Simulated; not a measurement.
Species: B4+. Configuration: 1s1 (the NIST ground configuration). Calculated with a radial shooting solver on a logarithmic mesh with Libxc functionals: scalar-relativistic Kohn-Sham, PBE, spin-polarised, spherical densities, finite nucleus; open shells are filled with parallel spins first; Fermi nuclear charge, rms radius 2.406 fm.

Radial electron density D(r) = 4 pi r^2 rho(r):

```
   r/bohr * D(r) (the largest magnitude, 2.69, reaches the edge; | marks zero)
  0.01986 |  *
  0.02312 |   *
  0.02691 |     *
  0.03133 |      *
  0.03648 |         *
  0.04246 |           *
  0.04943 |              *
  0.05755 |                  *
    0.067 |                       *
  0.07737 |                           *
  0.09007 |                                 *
   0.1049 |                                      *
   0.1221 |                                            *
   0.1421 |                                                 *
   0.1654 |                                                    *
   0.1926 |                                                      *
   0.2242 |                                                     *
    0.261 |                                                  *
   0.3039 |                                            *
   0.3538 |                                    *
   0.4118 |                           *
   0.4756 |                   *
   0.5537 |           *
   0.6446 |      *
   0.7504 |  *
   0.8736 |*
    1.017 *
    1.184 *
```

D(r) has 1 maximum, at r = 0.199 bohr.

The calculation behind this took 0.05 s of wall time on one thread of Arm Neoverse N1. The host was shared with other jobs, which can slow a run.
